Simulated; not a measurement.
Gas-phase reaction R1 → P1 + P2, each structure at its B3LYP-D3(BJ)/def2-SVP stationary point, reached from a drawn start (curvature not checked).
R1, Cl3Y (SMILES [Cl][Y]([Cl])[Cl]) (charge 0, multiplicity 1):
```xyz
4

Y     -0.00001    -0.00003    -0.00238
Cl     2.44815    -0.00978    -0.00811
Cl    -1.21565     2.12502    -0.00111
Cl    -1.23249    -2.11532     0.01170
```
P1, Cl2Y (SMILES [Cl][Y][Cl]) (charge 0, multiplicity 2):
```xyz
3

Y      0.003     0.004    -0.711
Cl     2.188    -0.006     0.365
Cl    -2.191     0.002     0.346
```
P2: Cl atom, charge 0, multiplicity 2.

P less R. No zero-point or thermal terms; singlets are restricted closed shells; open shells are unrestricted; no spin–orbit coupling. The spin states of the d-block species are the ones drawn and need not be the lowest.

Cores are frozen in the correlated methods.

Codes used: unnamed code (Gaussian orbitals). Each number belongs to the level named beside it. Elements past Kr take the def2 small-core potentials, without spin–orbit coupling.

| level | reaction energy (kJ/mol) |
|---|---|
| PBE/def2-TZVPP | 509.9 |
| B3LYP/def2-TZVPP | 494.5 |
| wB97X-V/def2-TZVPP | 526.5 |
| wB97M-V/def2-TZVPP | 523.7 |
| SCS-MP2/def2-TZVPP | 520.6 |
| SCS-MP2/def2-QZVPP | 531.7 |
| CCSD/def2-TZVPP | … |
| CCSD(T)/def2-TZVPP | … |
| CCSD(T)/def2-QZVPP | … |

Problem. Some entries are withheld; supply them.

Solution. 
- CCSD/def2-TZVPP, reaction energy (kJ/mol): 503.7
- CCSD(T)/def2-TZVPP, reaction energy (kJ/mol): 511.8
- CCSD(T)/def2-QZVPP, reaction energy (kJ/mol): 522.7

The program is a first-principles code.
